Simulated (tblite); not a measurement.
Species: C5H7NOSi.
SMILES with atom numbers: `[N:1]#[C:2][C:3]1=[CH:4][CH2:5][SiH2:6][O:7][CH2:8]1` (hydrogens: H9 on C4; H10, H11 on C5; H12, H13 on Si6; H14, H15 on C8)

A start from a force field or distance geometry was refined with GFN2-xTB geometry optimisation, gas phase (tblite). Values at the start:

```
  coordinate    start
       N1≡C2  1.156 Å
       C2–C3  1.423 Å
       C3=C4  1.355 Å
       C3–C8  1.480 Å
       C4–C5  1.507 Å
       C4–H9  1.058 Å
      C5–Si6  1.884 Å
      C5–H10  1.099 Å
      Si6–O7  1.720 Å
     Si6–H12  1.495 Å
       O7–C8  1.391 Å
      C8–H14  1.114 Å
    N1–C2–C3   179.5°
    C2–C3–C4   115.9°
    C2–C3–C8   123.5°
    C3–C4–C5   114.1°
    C4–C3–C8   120.6°
   C4–C5–Si6   102.8°
   C5–Si6–O7   104.5°
   Si6–O7–C8   110.2°
 C2–C3–C8–O7     117°
C3–C4–C5–Si6      52°
C4–C5–Si6–O7     -55°
Si6–O7–C8–C3      49°
```

Question: How do these coordinates change at the GFN2-xTB level?

Answer: 
| coordinate | GFN2-xTB (Å or °) | change |
| --- | --- | --- |
| Si6–O7 | 1.623 | -0.097 |
| Si6–H12 | 1.460 | -0.035 |
| C5–Si6 | 1.917 | +0.033 |
| C3–C8 | 1.507 | +0.027 |
| C4–C5 | 1.481 | -0.026 |
| C4–H9 | 1.082 | +0.024 |
| C8–H14 | 1.095 | -0.019 |
| C2–C3 | 1.409 | -0.014 |
| C3=C4 | 1.341 | -0.014 |
| O7–C8 | 1.404 | +0.013 |
| N1≡C2 | 1.148 | -0.008 |
| C5–H10 | 1.093 | -0.006 |
| Si6–O7–C8 | 125.6 | +15.4 |
| C3–C4–C5 | 122.7 | +8.6 |
| C2–C3–C8 | 116.1 | -7.4 |
| C2–C3–C4 | 120.9 | +5.0 |
| C4–C5–Si6 | 107.0 | +4.2 |
| C4–C3–C8 | 123.0 | +2.4 |
| C5–Si6–O7 | 102.7 | -1.8 |
| N1–C2–C3 | 179.3 | -0.2 |
| C2–C3–C8–O7 | 140 | +23 |
| Si6–O7–C8–C3 | 29 | -20 |
| C4–C5–Si6–O7 | -42 | +13 |
| C3–C4–C5–Si6 | 42 | -10 |

The energy falls by 49.8 kJ/mol over 81 L-BFGS steps, the largest force on an atom goes from 2.32 to 0.010 eV/Å, and the atoms move by 0.340 Å rms after alignment. The bond that changes most is Si6–O7 (oxygen-bound silicon to silyl ether oxygen), which shortens by 0.097 Å. Bonds longer at the end by more than 0.005 Å: 5 of 15; shorter: 9. Among the dihedrals that turn most is C4–C3–C8–H14, from 170° to -159°. Rotational constants go from 3727, 1231, 1043 to 3986, 1170, 973.2 MHz.

Its GFN2-xTB frequencies are all real (lowest 63 cm⁻¹). One conformer, not necessarily the lowest. 3 starts were optimised and ended at 0.00, 0.01 and 0.34 kcal/mol (GFN2-xTB); the lowest of these is shown.

These are computed values.

Wall time of the runs with 15 atoms in the input: GFN2-xTB harmonic vibrations run, 1.8 s; GFN2-xTB geometry optimisation, 2 s. They ran on one thread of Intel Xeon at 2.5 GHz. The times give a sense of scale, and aren't a controlled comparison. The hosts were shared with other jobs, which can slow a run.
